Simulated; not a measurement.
Consider the silylene formation by 1,1-elimination: `O=C[SiH](O)Cl` → `O=CO` + `[SiH]Cl`.

Program: an electronic-structure code. Geometries: PBE0-D4/def2-TZVP. ΔE: electronic, gas phase. CCSD(T)/CBS is the MP2 limit (def2-TZVPP, def2-QZVPP) plus CCSD(T) − MP2 in def2-TZVPP, frozen cores. This one scheme is used for every species. Functionals use def2-TZVPP. Each species was taken in one conformer, which may not be the lowest.

`O=C[SiH](O)Cl`:

```xyz
8

O    -1.684   -0.703    0.665
C    -0.687   -1.045    0.074
Si    0.695    0.269   -0.155
O     0.198    1.556    0.702
Cl    0.788    0.621   -2.172
H    -0.617   -2.075   -0.342
H     2.042   -0.147    0.283
H    -0.735    1.525    0.944
```

`O=CO`:

Z-matrix (Å, degrees):
```
C
O 1 1.194
O 1 1.335 2 125.1
H 1 1.099 2 125.1 3 -180.0
H 3 0.969 1 107.3 2 0.0
```

`[SiH]Cl`:

```xyz
3

Si   -0.034    0.711    0.418
Cl    1.070   -1.041    0.256
H    -1.036    0.329   -0.673
```

Is it downhill or uphill in electronic energy at CCSD(T)/CBS, and by how much? (Estimate.)

The calculation gave: Uphill: ΔE = +2.61 eV.

What do these levels give: B97M-V, PBE0-D4, r2SCAN0-D4, ωB97X-V, CAM-B3LYP, LC-ωPBE? (An estimate is asked.)

Computed: B97M-V 2.44, PBE0-D4 2.50, r2SCAN0-D4 2.67, ωB97X-V 2.59, CAM-B3LYP 2.45, LC-ωPBE 2.62 eV.

Largest T1 diagnostic among the species: 0.016.

At CCSD(T), def2-SVP lies −0.50 eV from the extrapolated value and def2-TZVPP −0.11 eV. The D4 term adds +0.15 eV with B3LYP and +0.08 eV with PBE0; it sums over pairs of atoms, weighted by their polarisabilities, and B3LYP, whose exchange is more repulsive, gets the larger term.

B3LYP here is the variant with VWN-RPA as its local correlation; programs differ in this.

Wall-clock times of runs on species here (3 to 8 atoms): CCSD(T)/def2-SVP single point (3 runs), 0.55 to 3.4 s each; LC-wPBE/def2-TZVPP single point (3 runs), 1.6 to 2.3 s each; wB97X-V/def2-TZVPP single point (3 runs), 2.5 to 6 s each; PBE0-D4/def2-TZVP relaxation (3 runs), 5.5 to 34 s each; MP2/def2-QZVPP single point, 18 s; CCSD(T)/def2-QZVPP single point (2 runs), 16 s to 8 min each. They ran on 2 threads of AMD EPYC or Intel Xeon Platinum 8581C (where recorded). Some hosts were shared, so the times are rough. The program was a development build.
